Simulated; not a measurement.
Values are calculated unless marked as measured or tabulated.
All-electron atom: At5+ in [Hg]. Code: a radial shooting solver on a logarithmic mesh with Libxc functionals. Model: Dirac Kohn-Sham, PBE, spin-unpolarised, spherical densities, point nucleus.

Radial electron density D(r) = 4 pi r^2 rho(r):

| r (bohr) | D(r) (e/bohr) |
|---|---|
| 0.0006828 | 8.919 |
| 0.0009107 | 13.47 |
| 0.001224 | 20.31 |
| 0.001633 | 29.74 |
| 0.002178 | 42.55 |
| 0.002928 | 59.52 |
| 0.003906 | 79.14 |
| 0.005209 | 99.69 |
| 0.006948 | 117.1 |
| 0.009341 | 126.4 |
| 0.01246 | 124.1 |
| 0.01662 | 115.1 |
| 0.02234 | 112.9 |
| 0.0298 | 129.8 |
| 0.03974 | 155.2 |
| 0.05301 | 158.2 |
| 0.07127 | 134.6 |
| 0.09505 | 132.7 |
| 0.1268 | 153.0 |
| 0.1704 | 127.0 |
| 0.2273 | 89.76 |
| 0.3032 | 102.7 |
| 0.4044 | 90.88 |
| 0.5437 | 46.60 |
| 0.7252 | 30.58 |
| 0.9672 | 23.51 |
| 1.3 | 11.87 |
| 1.734 | 4.357 |
| 2.313 | 1.098 |
| 3.085 | 0.1365 |
| 4.148 | 0.004832 |

D(r) has 4 maxima, at r = 0.0101, 0.0470, 0.131, 0.331 bohr, and minima at 0.0203, 0.0836, 0.237 bohr, inside which lie 2.05, 11.01, 30.12 electrons.

Timing: the calculation behind this took 0.23 s of wall time on one thread (processor not recorded).
